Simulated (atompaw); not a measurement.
## Scattering properties, PAW (atompaw) potential for Xe (Z = 54)

```json
{"Element": "xenon", "Generator": "atompaw 4.2.0.5", "Type": "PAW", "Functional": "PBE", "Relativity": "non-relativistic", "Frozen core": "[Kr]", "Valence charge": "18", "Reference configuration": "4d10 5s2 5p6", "Partial waves": "5s (bound): rc 1.45 bohr; 5s channel at 1.5 Ry: rc 2.00 bohr; 5p (bound): rc 2.00 bohr; 5p channel at 1.75 Ry: rc 2.00 bohr; 4d (bound): rc 1.05 bohr; 4d channel at -4.15 Ry: rc 1.05 bohr", "Local potential": "bessel scheme, radius 1.80 bohr", "Core correction": "smooth core density matched at 1.30 bohr", "Augmentation charge": "besselshape compensation charge, radius 1.95 bohr; PAW radius 2.00 bohr; waves and projectors: custom rrkj gramschmidtortho"}
```

The phase is arctan(r·u′/u) with u = r·R(r), unwrapped; energies in Ry, scanned from -7 to 5 Ry. A pole is an energy at which the radial function vanishes at the test radius. The pseudo phase is shifted by a multiple of π to meet the all-electron one at the reference energy, and phase errors are pseudo minus all-electron; the curves can meet again beyond the range given. Levels narrower than the energy grid can be missing from the lists of poles.

Task: For each channel, where are the poles, and over which energies does the pseudopotential scatter like the atom?

Result:

```tsv
channel	radius (bohr)	reference energy (Ry)	poles, all-electron	poles, pseudo	unbroken range about the reference energy with phases within 0.05 rad	phase error 1 Ry above the reference energy (rad)
s	2.01	-1.33	1.71	1.71, 4.00	below 3.8	-0.000
p	2.01	-0.61	3.31	3.30	the whole range	-0.000
d	2.01	-4.57	-4.46	-4.46	the whole range	-0.000
```

Phases in the p channel:

```tsv
E (Ry)	all-electron	pseudo
-7.00	1.358	1.355
-6.76	1.353	1.350
-6.52	1.347	1.345
-6.28	1.341	1.339
-6.04	1.335	1.333
-5.80	1.328	1.326
-5.56	1.320	1.319
-5.32	1.312	1.311
-5.08	1.303	1.302
-4.84	1.293	1.292
-4.60	1.282	1.281
-4.36	1.270	1.269
-4.12	1.257	1.256
-3.88	1.241	1.240
-3.64	1.224	1.223
-3.40	1.203	1.202
-3.16	1.179	1.179
-2.92	1.151	1.151
-2.68	1.117	1.117
-2.44	1.075	1.075
-2.20	1.023	1.023
-1.96	0.956	0.956
-1.72	0.867	0.867
-1.48	0.746	0.746
-1.24	0.578	0.578
-1.00	0.344	0.344
-0.76	0.040	0.039
-0.52	-0.300	-0.300
-0.28	-0.606	-0.607
-0.04	-0.842	-0.842
0.20	-1.012	-1.012
0.44	-1.135	-1.135
0.68	-1.225	-1.225
0.92	-1.293	-1.294
1.16	-1.347	-1.347
1.40	-1.390	-1.390
1.64	-1.425	-1.425
1.88	-1.455	-1.455
2.12	-1.481	-1.481
2.36	-1.503	-1.503
2.60	-1.523	-1.523
2.84	-1.540	-1.541
3.08	-1.557	-1.557
3.32	-1.571	-1.572
3.56	-1.585	-1.586
3.80	-1.598	-1.599
4.04	-1.611	-1.612
4.28	-1.623	-1.625
4.52	-1.635	-1.637
4.76	-1.647	-1.649
5.00	-1.658	-1.662
```

Time and hardware: the atompaw run behind this needed 0.59 s of wall time on one thread (processor not recorded).
